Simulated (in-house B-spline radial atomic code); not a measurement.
Orbital energies and mean radii along the 52-electron series, configuration 1s2 2s2 2p6 3s2 3p6 3d10 4s2 4p6 4d10 4f5/2(6). The effective charge is n√(-2ε), a non-relativistic measure. Computed with a radial B-spline atomic code at the basis-set limit: Dirac-Hartree-Fock, jj configuration that fills j = l - 1/2 first, finite nuclei.

For ions that NIST doesn't list, the configuration is carried over from the isoelectronic series.

```
  ion    Z  energy of 4f5/2 (Eh)  mean radius of 4f5/2 (bohr)  energy of 3d5/2 (Eh)  mean radius of 3d5/2 (bohr)  energy of 4d5/2 (Eh)  mean radius of 4d5/2 (bohr)  energy of 3d3/2 (Eh)  mean radius of 3d3/2 (bohr)  effective charge of 4f5/2
Fm48+  100               -94.346                      0.26949               -244.37                      0.12575               -107.24                      0.29607               -254.92                      0.12044                     54.946
Md49+  101                     ?                            ?                     ?                            ?                     ?                            ?                     ?                            ?                          ?
No50+  102               -101.58                      0.26108               -259.24                      0.12275                -114.9                      0.28761               -270.78                      0.11732                     57.015
Lr51+  103                -105.3                      0.25708               -266.84                       0.1213               -118.82                      0.28355               -278.89                      0.11582                     58.048
Rf52+  104               -109.08                      0.25319               -274.54                      0.11988               -122.81                      0.27961               -287.14                      0.11434                     59.081
Db53+  105               -112.92                      0.24942               -282.36                      0.11849               -126.87                      0.27577               -295.52                       0.1129                     60.113
Sg54+  106               -116.83                      0.24577               -290.29                      0.11714               -130.98                      0.27203               -304.02                      0.11149                     61.144
Bh55+  107                -120.8                      0.24222               -298.33                      0.11581               -135.16                       0.2684               -312.65                      0.11011                     62.174
Hs56+  108               -124.84                      0.23877               -306.47                      0.11452               -139.41                      0.26485               -321.41                      0.10875                     63.204
Mt57+  109                     ?                            ?                     ?                            ?                     ?                            ?                     ?                            ?                          ?
Ds58+  110                -133.1                      0.23216               -323.09                      0.11201                -148.1                      0.25803               -339.32                      0.10613                     65.263
Rg59+  111               -137.33                      0.22899               -331.56                      0.11079               -152.53                      0.25475               -348.47                      0.10486                     66.291
Cn60+  112               -141.62                       0.2259               -340.14                       0.1096               -157.04                      0.25155               -357.75                      0.10361                     67.319
Fl62+  114                     ?                            ?                     ?                            ?                     ?                            ?                     ?                            ?                          ?
Mc63+  115               -154.88                      0.21712               -366.53                      0.10617               -170.93                       0.2424               -386.38                      0.10001                       70.4
Lv64+  116               -159.43                      0.21434               -375.54                      0.10507               -175.69                      0.23949               -396.18                     0.098857                     71.427
Ts65+  117               -164.04                      0.21163               -384.66                        0.104               -180.52                      0.23665               -406.12                     0.097726                     72.453
Og66+  118               -168.72                      0.20899               -393.89                      0.10294                -185.4                      0.23388               -416.19                     0.096615                     73.479
```

Problem. Fill in the row of Md49+.

Solution. energy of 4f5/2 (Eh): -97.933; mean radius of 4f5/2 (bohr): 0.26522; energy of 3d5/2 (Eh): -251.75; mean radius of 3d5/2 (bohr): 0.12423; energy of 4d5/2 (Eh): -111.03; mean radius of 4d5/2 (bohr): 0.29178; energy of 3d3/2 (Eh): -262.78; mean radius of 3d3/2 (bohr): 0.11886; effective charge of 4f5/2: 55.981.

Problem. Fill in the row of Mt57+.

Solution. energy of 4f5/2 (Eh): -128.94; mean radius of 4f5/2 (bohr): 0.23542; energy of 3d5/2 (Eh): -314.72; mean radius of 3d5/2 (bohr): 0.11325; energy of 4d5/2 (Eh): -143.72; mean radius of 4d5/2 (bohr): 0.2614; energy of 3d3/2 (Eh): -330.3; mean radius of 3d3/2 (bohr): 0.10743; effective charge of 4f5/2: 64.234.

Problem. Fill in the row of Fl62+.

Solution. energy of 4f5/2 (Eh): -150.4; mean radius of 4f5/2 (bohr): 0.21997; energy of 3d5/2 (Eh): -357.62; mean radius of 3d5/2 (bohr): 0.10729; energy of 4d5/2 (Eh): -166.24; mean radius of 4d5/2 (bohr): 0.24538; energy of 3d3/2 (Eh): -376.7; mean radius of 3d3/2 (bohr): 0.10119; effective charge of 4f5/2: 69.374.

Problem. How does the screening of 4f5/2 change?

Solution. Z less the effective charge goes from 45.05 at Z = 100 to 44.52 at Z = 118.

Cost: 18 timed runs behind this took 0.41 to 3.2 s of wall time each (median 0.66 s), on one thread (processor not recorded).
